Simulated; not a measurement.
`C[SiH2][GeH2][F]` + `[SiH3][TeH]` → `C[SiH2][Te][SiH3]` + `[F][GeH3]` at 700 K and 1 bar (cleavage of the Si–Ge bond).

Computed with an electronic-structure code on PBE0-D4/def2-TZVP structures; ΔE is electronic, products minus reactants. CBS: MP2 limit from def2 TZ/QZ plus the TZ coupled-cluster correction, frozen cores. Elements past krypton have def2 core potentials. For Ge, Te outer-core shells are correlated without core-valence functions, which leaves a few kJ/mol of doubt a bond. Scalar relativity is left out up to krypton. Each species was taken in one conformer, which may not be the lowest.

| species | CCSD(T)/CBS energy (Eh) | H − E (kJ/mol) | S (J/(mol·K)) |
| --- | --- | --- | --- |
| `C[SiH2][GeH2][F]` | -2507.28809 | 272.6 | 491.6 |
| `[SiH3][TeH]` | -559.21313 | 131.1 | 368.4 |
| `C[SiH2][Te][SiH3]` | -888.79691 | 300.5 | 540.6 |
| `[F][GeH3]` | -2177.72589 | 105.3 | 308.2 |

H − E and S are ideal-gas, rigid-rotor, harmonic terms from PBE0-D4/def2-TZVP, for one conformer and one mirror image of each species. 1 Eh = 2625.50 kJ/mol, R = 8.31446 J/(mol·K).

Q: By hand: ΔE, ΔH, ΔS and ΔG.

A: ΔE = (-888.79691) + (-2177.72589) − (-2507.28809) − (-559.21313) = -0.02158 Eh = -56.7 kJ/mol. Δ(H − E) = 300.5 + 105.3 − 272.6 − 131.1 = 2.1, so ΔH = -54.6 kJ/mol. ΔS = 540.6 + 308.2 − 491.6 − 368.4 = -11.2 J/(mol·K). ΔG = -54.6 − 700 × (-11.2)/1000 = -46.8 kJ/mol.

Q: By hand: the equilibrium constant, and the temperature at which ΔG would vanish if ΔH and ΔS stayed fixed.

A: log₁₀ K = −ΔG/(RT ln 10) = 3.5. ΔG = 0 at ΔH/ΔS = 4875 K, far beyond where these terms or the molecules hold.

The number of gas molecules stays the same, so ΔS is small and ΔH decides. A doubt of 5 kJ/mol in ΔE shifts log₁₀ K by 0.4 here. Other conformers and mirror images would add mixing entropy, several J/(mol·K) or more a flexible species. Modes under 60 cm⁻¹, often nearly free rotors, make the harmonic entropy too high. These are equilibria of isolated gas molecules and say nothing of rates. Largest T1 diagnostic: 0.012 (customary marks: 0.02 for closed shells, 0.045 for open ones).

Wall times of runs on species here (5 to 12 atoms): PBE0-D4/def2-TZVP relaxation (4 runs), 8.5 to 82 s each; PBE0-D4/def2-TZVP vibrational analysis (4 runs), 36 s to 2.9 min each. They ran on 2 to 4 threads of Arm Neoverse V2 (where recorded). Some hosts were shared, so the times are rough. The program was a development build.
